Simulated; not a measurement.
Fractional charge and spin in the 7s shell of curium: the spin-up occupation runs from 0 to 1 and the spin-down occupation from 0 to 1; the fullest corner is Cm, [Rn] 5f(up 3.5, down 3.5) 6d(up 0.5, down 0.5) 7s(up 1, down 1). Calculated with a radial shooting solver on a logarithmic mesh with Libxc functionals: scalar-relativistic Kohn-Sham, PBE, spin-polarised, spherical densities, finite nucleus; Fermi nuclear charge, rms radius of each element as measured or else 0.836 A^(1/3) + 0.57 fm. Energy (eV) above the fullest corner. The planes named below are the two flat planes that join the four corners, with an edge along up + down = one added electron.

down \ up       0    0.25     0.5   0.75      1
0          19.939  16.158  12.740  9.676  6.959
0.25       16.158  12.784   9.763  7.085  4.746
0.5        12.740   9.763   7.128  4.828  2.855
0.75        9.676   7.085   4.828  2.894  1.276
1           6.959   4.746   2.855  1.276  0.000

Corners above the fullest one (they belong to Cm+ and the next ion): (up 1, down 0) 6.959 eV, (up 0, down 1) 6.959 eV, (up 0, down 0) 19.939 eV. With half an added electron in each spin the energy lies 0.169 eV from the planes, and with half an added electron in spin up alone -0.709 eV. The planes are only a guide here: the flat-plane condition holds for ground states with one frontier orbital, while this shell lies below other occupied shells, so the corners above the fullest one are inner-hole states and not the ground states of those ions.

Time and hardware: 15 timed runs behind this took 0.7 to 0.82 s of wall time each (median 0.75 s), on one thread (processor not recorded).
